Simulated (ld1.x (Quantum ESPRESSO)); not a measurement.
## Ba: RRKJ pseudisation with LDA (PZ), fully relativistic reference atom.

```
Element                 : Ba (Z = 56)
Generator               : ld1.x (Quantum ESPRESSO) 7.5
Type                    : norm-conserving RRKJ (Kleinman–Bylander form)
Functional              : LDA (PZ)
Relativity              : fully relativistic
Frozen core             : [Kr] 4d10
Valence charge          : 10
Reference configuration : 5s2 5p6 5d0 6s2 6p0
Partial waves           : 5s (bound): rc 2.65 bohr; 5p (bound): rc 3.10 bohr; 5d (bound, empty): rc 2.95 bohr; 4f channel at -0.1 Ry: rc 2.70 bohr
Local potential         : all-electron potential smoothed inside 2.00 bohr (lloc = -1)
Core correction         : Bessel-smoothed model core inside 2.75 bohr
```

Open shells are filled in proportion to 2j + 1 (rel_dist='average').

Occupied shells without a wave of their own: 6s. They enter only through the test configuration that unscreens the potential, and ld1.x also counts them in the model core charge.

All-electron outer shells of the reference configuration (LDA (PZ), scalar-relativistic, ld1.x):

```csv
shell,level (eV),outermost node (bohr),outermost maximum (bohr)
4p,-180.62,0.35,0.65
4d,-89.65,0.32,0.70
5s,-33.80,0.80,1.47
5p,-18.80,0.86,1.67
6s,-3.35,1.96,4.05
5d,-2.14,1.00,2.52
6p,-1.28,2.36,5.40
```

Is a potential produced?

No. ld1.x (Quantum ESPRESSO) 7.5 stopped with "compute_chi: n is too large": near the origin the numerical χ = (ε − T − V_loc)φ did not join its small-r series within 0.05 bohr.

The run behind this lasted 0.16 s of wall time on one thread (processor not recorded).
